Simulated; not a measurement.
The same path of BF2H4N + H2O (11 atoms, charge 0, multiplicity 1) was run twice with different band settings. Lost on the way: B1–H2, H5–N6, H7–O8. Made: H2–H7, H5–O8.

Computed with an electronic-structure code, RKS PBE0-D4/def2-SVP.

Relaxed end points:

```xyz
11
Properties=species:S:1:pos:R:3
B -0.342 -1.054 -0.483
H 0.650 -1.218 -1.186
F -1.472 -1.712 -0.904
F -0.100 -1.261 0.889
H 0.012 1.042 0.005
N -0.705 0.540 -0.559
H 2.146 0.887 1.046
O 1.239 1.040 1.334
H -0.707 0.882 -1.519
H -1.627 0.710 -0.153
H 0.906 0.145 1.528
```

```xyz
11
Properties=species:S:1:pos:R:3
B -1.037 -0.681 -0.208
H 3.284 -1.028 -0.460
F -0.354 -1.410 -1.076
F -1.193 -1.149 1.030
H 0.303 1.213 0.445
N -1.622 0.542 -0.575
H 2.737 -0.578 -0.174
O 1.067 0.794 0.860
H -1.600 0.869 -1.532
H -2.292 1.012 0.019
H 0.707 0.416 1.670
```

Common settings: movable images 5; climbing image yes; optimiser quadratic models (default); start path through a guess of the saddle point; force threshold 0.05 eV/Å; iteration limit 60; end points relaxed.

| run | spring |
| --- | --- |
| 1 | 5.0 eV/Å² |
| 2 | 0.1 eV/Å² |

(1) What does each run give, and how far can it be trusted?

## Answers

(1) Run 1: converged after 33 iterations, highest image 1.307 eV above the first end. A vibrational analysis at the climbing image gives one clearly imaginary mode, 867i cm⁻¹: a first-order saddle point.
Run 2: converged after 27 iterations, highest image 1.304 eV above the first end. The order of the stationary point at the top wasn't checked.
The orbitals stay closed-shell, which can raise the energy where a bond breaks towards radicals; this wasn't checked here.

Wall-clock times: PBE0-D4/def2-SVP relaxation (2 runs, 11 atoms), 59 to 71 s each; PBE0-D4/def2-SVP vibrational analysis, 2.1 min; PBE0-D4/def2-SVP path search (2 runs, 11 atoms), 5.1 to 6.9 min each. They ran on 2 threads of Intel Xeon Platinum 8488C (Sapphire Rapids). The times give a sense of scale, and aren't a controlled comparison. The hosts were shared, so the times are rough. The program was a development build.
